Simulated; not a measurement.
`BNC(C)C` from Hartree–Fock to CCSD(T)

Z-matrix (Å, degrees):
```
C
N 1 1.452
C 1 1.521 2 110.8
C 1 1.521 2 110.8 3 -124.3
H 1 1.094 2 105.9 3 117.9
B 2 1.382 1 127.4 3 -117.1
H 2 1.011 1 113.2 3 62.8
H 3 1.091 1 110.8 2 57.6
H 3 1.092 1 110.9 2 178.3
H 3 1.095 1 110.7 2 -62.3
H 4 1.092 1 110.9 2 -178.2
H 4 1.095 1 110.7 2 62.3
H 4 1.091 1 110.8 2 -57.6
H 6 1.199 2 118.9 1 -0.0
H 6 1.197 2 118.9 1 179.9
```

Total charge 0; spin multiplicity 1. The geometry is a stationary point of PBE0-D4/def2-TZVP. It is one conformer, not always the lowest. Frozen core, restricted reference, the Gaussian-basis code of the program. CBS rows extrapolate triple and quadruple zeta; past MP2 they add the triple-zeta difference.

```csv
basis,HF (Eh),MP2 corr.
def2-SVP,-198.45209,-0.69492
def2-TZVPP,-198.67045,-0.84885
def2-QZVPP,-198.68020,-0.90301
```

Q: Estimate the CCSD correlation energy and the (T) correction in each basis where they were run (hartree).

A: 
| basis | CCSD corr. | (T) |
| --- | --- | --- |
| def2-SVP | -0.76023 | -0.02244 |
| def2-TZVPP | -0.90251 | -0.03502 |
| CBS(def2) | -0.99679 | as TZ |

Wall times of runs on this molecule (15 atoms): PBE0-D4/def2-SVP single point, 1 s; CCSD(T)/def2-SVP single point, 7.5 s; MP2/def2-QZVPP single point, 27 s; CCSD(T)/def2-TZVPP single point, 11 min. They ran on 4 threads of Arm Neoverse V2. The hosts were shared, so the times are rough. The program was a development build.
